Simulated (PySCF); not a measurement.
Cartesian coordinates in Å; atom numbers follow the order of the lines, from 1:
```xyz
23

Al    1.7835   -0.0416    0.2800
C     1.3949   -0.6417    2.1075
H     0.3124   -0.6868    2.3115
H     1.8427    0.0349    2.8556
H     1.8074   -1.6481    2.2957
C     3.6067    0.2072   -0.3983
H     3.6331    0.5384   -1.4488
H     4.1866   -0.7292   -0.3298
H     4.1522    0.9580    0.1989
S     0.5351    1.8728   -0.1690
C    -1.0822    1.3469   -0.1213
C    -2.0684    2.4396    0.1777
C    -1.5992    0.0723   -0.3707
C    -1.0201   -1.0782   -0.9284
C    -1.9726   -2.1481   -1.3821
S     0.6130   -1.4213   -1.2073
H    -3.0973    2.1550   -0.0815
H    -2.0296    2.6792    1.2532
H    -1.7937    3.3602   -0.3584
H    -2.6884    0.0126   -0.2775
H    -2.8647   -1.7204   -1.8626
H    -2.3112   -2.7189   -0.5001
H    -1.4831   -2.8530   -2.0661
```

Geometry: PBE0-D3(BJ)/def2-SVP; GIAO shifts from PySCF 2.14.0 with density-fitted response routines, gas phase, non-relativistic, averaged over equivalent atoms.

At PBE0/pcSseg-1 (pcSseg-2 on Al) (275 basis functions):
| atoms | δ (ppm) |
| --- | --- |
| Al1 | 182.8 |
| C11/C14 | 209.9 |
| C13 | 138.1 |
| C12/C15 | 40.0 |
| C2/C6 | -11.8 |
| H20 | 7.37 |
| H17/H18/H19/H21/H22/H23 | 2.65 |
| H3/H4/H5/H7/H8/H9 | -0.58 |
| S10/S16 | 173.3 |

Shifts are taken against calculated references (same method and geometry level): 27Al (576.18 ppm) against [Al(H2O)6]3+; 13C (184.41 ppm), 1H (31.27 ppm) vs TMS; 33S (495.66 ppm) vs CS2.

Question: What do these become at PBE/pcSseg-1 (pcSseg-2 on Al)?

Answer: 
```csv
atoms,δ at PBE/pcSseg-1 (pcSseg-2 on Al),change
Al1,182.5,-0.3
C11/C14,198.5,-11.4
C13,138.0,-0.1
C12/C15,40.7,+0.7
C2/C6,-12.2,-0.4
H20,7.44,+0.07
H17/H18/H19/H21/H22/H23,2.62,-0.03
H3/H4/H5/H7/H8/H9,-0.56,+0.02
S10/S16,191.5,+18.2
```

Scale: [Al(H2O)6]3+ for 27Al (σ = 560.82 ppm); TMS for 13C (σ = 180.03 ppm), 1H (σ = 31.20 ppm); 33S (σ = 490.84 ppm) against CS2 (reference shieldings calculated alike).

The largest change is at S10/S16 (sulfur bonded to C, Al). Cost: 275 basis functions. The order of the carbon signals is the same at both levels.

The averaged S atoms aren't alike in the static structure (σ from 298 to 347 ppm); the average presumes fast exchange among these sites.

Wall times with 23 atoms in the input: PBE/pcSseg-1 Al:pcSseg-2 NMR shielding, 32 s; PBE0/pcSseg-1 Al:pcSseg-2 NMR shielding, 36 s. They ran on 2 threads of AMD EPYC 9R45. This isn't a like-for-like benchmark. The hosts were shared with other jobs, which can slow a run.
